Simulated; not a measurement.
Values are calculated unless marked as measured or tabulated.
Br31+, configuration [He] 2s2. Code: a radial shooting solver on a logarithmic mesh with Libxc functionals. Model: Dirac Kohn-Sham, HCTH/407, spin-unpolarised, spherical densities, point nucleus.

Unscreened Slater integrals over Kohn-Sham orbitals (cm^-1). Large and small components are both included.

F0(2s1/2,2s1/2): 1132300
F0(2s1/2,1s1/2): 1590700
G0(2s1/2,1s1/2): 166440
F0(1s1/2,1s1/2): 4859300

Run time: the run behind this needed 0.02 s (wall time) on one thread (processor not recorded).
